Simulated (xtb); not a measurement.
xtb input (GFN2-xTB):

```bash
xtb mol.xyz --gfn 2 --ohess tight --chrg 1 --uhf 0
```
mol.xyz:
```
3

Ga     0.05036572    -0.00960607     0.02725376
Br    -0.22470059     1.89136843    -1.51092423
Br     0.11874234    -1.89002632     1.53273351
```

Output:

```
           -------------------------------------------------
          |                Calculation Setup                |
           -------------------------------------------------

           -------------------------------------------------
          |                 G F N 2 - x T B                 |
           -------------------------------------------------

        Reference                      10.1021/acs.jctc.8b01176
      * Hamiltonian:
        H0-scaling (s, p, d)           1.850000    2.230000    2.230000
        zeta-weighting                 0.500000
      * Dispersion:
        s8                             2.700000
        a1                             0.520000
        a2                             5.000000
        s9                             5.000000
      * Repulsion:
        kExp                           1.500000    1.000000
        rExp                           1.000000
      * Coulomb:
        alpha                          2.000000
        third order                    shell-resolved
        anisotropic                    true
        a3                             3.000000
        a5                             4.000000
        cn-shift                       1.200000
        cn-exp                         4.000000
        max-rad                        5.000000

          ...................................................
          :                      SETUP                      :
          :.................................................:
          :  # basis functions                  30          :
          :  # atomic orbitals                  27          :
          :  # shells                            9          :
          :  # electrons                        16          :
          :  max. iterations                   250          :
          :  Hamiltonian                  GFN2-xTB          :
          :  restarted?                      false          :
          :  GBSA solvation                  false          :
          :  PC potential                    false          :
          :  electronic temp.          300.0000000     K    :
          :  accuracy                    1.0000000          :
          :  -> integral cutoff          0.2500000E+02      :
          :  -> integral neglect         0.1000000E-07      :
          :  -> SCF convergence          0.1000000E-05 Eh   :
          :  -> wf. convergence          0.1000000E-03 e    :
          :  Broyden damping             0.4000000          :
          :  net charge                          1          :
          :  unpaired electrons                  0          :
          ...................................................

 iter      E             dE          RMSdq      gap      omega  full diag
   1     -8.9541402 -0.895414E+01  0.305E+01    1.90       0.0  T
   2     -8.9662842 -0.121439E-01  0.233E+01    1.49       1.0  T
   3     -8.9005504  0.657338E-01  0.126E+01    1.25       1.0  T
   4     -8.9682331 -0.676827E-01  0.384E+00    1.43       1.0  T
   5     -8.9685430 -0.309953E-03  0.160E+00    1.45       1.0  T
   6     -8.9701331 -0.159011E-02  0.105E+00    1.45       1.0  T
[...]
molecular quadrupole (traceless):
                xx          xy          yy          xz          yz          zz
 q only:       -4.650      -0.759       3.831       0.609      -6.881       0.819
  q+dip:       -0.540      -0.088       0.445       0.069      -0.801       0.096
   full:        2.061       0.337      -1.699      -0.272       3.048      -0.362

           -------------------------------------------------
          |                Geometry Summary                 |
           -------------------------------------------------

      molecular mass/u    :      229.5301216
   center of mass at/Å    :       -0.0185306      -0.0027547       0.0163546
  moments of inertia/u·Å² :        0.1972661E-08   0.8398234E+03   0.8398234E+03
rotational constants/cm⁻¹ :        0.8545632E+10   0.2007283E-01   0.2007283E-01

 * 2 selected distances

     #   Z          #   Z                                           value/Å
     1  31 Ga       2  35 Br                                      2.2924219 (min)
     1  31 Ga       3  35 Br                                      2.2924374 (max)

 * 1 distinct bonds (by element types)

   Z      Z             #   av. dist./Å        max./Å        min./Å
  31 Ga  35 Br          2     2.2924297     2.2924374     2.2924219

           -------------------------------------------------
          |               Frequency Printout                |
           -------------------------------------------------
 vibrational frequencies (cm⁻¹)
eigval :        0.00     0.00     0.00     0.00     0.00    67.01
eigval :       67.11   181.76   347.24
 reduced masses (amu)
   1: 79.90   2: 76.80   3: 76.81   4: 76.81   5: 79.90   6: 72.83   7: 72.82   8: 79.90
   9: 72.82
 IR intensities (km·mol⁻¹)
   1:  0.00   2:  4.34   3:  4.27   4:  4.31   5:  0.00   6: 14.06   7: 13.97   8:  0.00
   9:  8.01
 Raman intensities (Ä⁴*amu⁻¹)
   1:  0.00   2:  0.00   3:  0.00   4:  0.00   5:  0.00   6:  0.00   7:  0.00   8:  0.00
   9:  0.00
 output can be read by thermo (or use thermo option).
 writing <g98.out> molden fake output.
 recommended (thermochemical) frequency scaling factor: 1.0
           -------------------------------------------------
          |             Thermodynamic Functions             |
           -------------------------------------------------

din symmetry found (for desy threshold:  0.10E+00) used in thermo

          ...................................................
          :                      SETUP                      :
          :.................................................:
          :  # frequencies                           4      :
          :  # imaginary freq.                       0      :
          :  linear?                              true      :
          :  only rotor calc.                    false      :
          :  symmetry                              din      :
          :  rotational number                       2      :
          :  scaling factor                  1.0000000      :
          :  rotor cutoff                   50.0000000 cm⁻¹ :
          :  imag. cutoff                  -20.0000000 cm⁻¹ :
          :.................................................:

    mode    ω/cm⁻¹     T·S(HO)/kcal·mol⁻¹    T·S(FR)/kcal·mol⁻¹   T·S(vib)
   ------------------------------------------------------------------------
Note: The following floating-point exceptions are signalling: IEEE_DENORMAL
normal termination of xtb
       1     67.01    -1.26395 ( 76.34%)    -0.96967 ( 23.66%)    -1.19431
       2     67.11    -1.26310 ( 76.44%)    -0.96924 ( 23.56%)    -1.19387
       3    181.76    -0.68882 ( 99.43%)    -0.67416 (  0.57%)    -0.68873
   ------------------------------------------------------------------------

   temp. (K)  partition function   enthalpy   heat capacity  entropy
                                   cal/mol     cal/K/mol   cal/K/mol   J/K/mol
 298.15  VIB   27.6                 1602.396      6.919     11.499
         ROT  0.516E+04              592.502      1.987     18.976
         INT  0.142E+06             2194.898      8.907     30.476
         TR   0.336E+28             1481.254      4.968     42.175
         TOT                        3676.1519    13.8747    72.6512   303.9725

       T/K    H(0)-H(T)+PV         H(T)/Eh          T*S/Eh         G(T)/Eh
   ------------------------------------------------------------------------
    298.15    0.585832E-02    0.736900E-02    0.345189E-01   -0.271499E-01
   ------------------------------------------------------------------------

         :::::::::::::::::::::::::::::::::::::::::::::::::::::
         ::                  THERMODYNAMIC                  ::
         :::::::::::::::::::::::::::::::::::::::::::::::::::::
         :: total free energy          -9.000770731281 Eh   ::
         ::.................................................::
         :: total energy               -8.973620819548 Eh   ::
         :: zero point energy           0.001510682609 Eh   ::
         :: G(RRHO) w/o ZPVE           -0.028660594342 Eh   ::
         :: G(RRHO) contrib.           -0.027149911732 Eh   ::
         :::::::::::::::::::::::::::::::::::::::::::::::::::::

optimized geometry written to: xtbopt.xyz

           -------------------------------------------------
          | TOTAL ENERGY               -8.973620819548 Eh   |
          | TOTAL ENTHALPY             -8.966251815944 Eh   |
          | TOTAL FREE ENERGY          -9.000770731281 Eh   |
          | GRADIENT NORM               0.000025601547 Eh/α |
          | HOMO-LUMO GAP               2.276877414348 eV   |
           -------------------------------------------------

------------------------------------------------------------------------
------------------------------------------------------------------------
 total:
 SCF:
 ANC optimizer:
 analytical hessian:
```
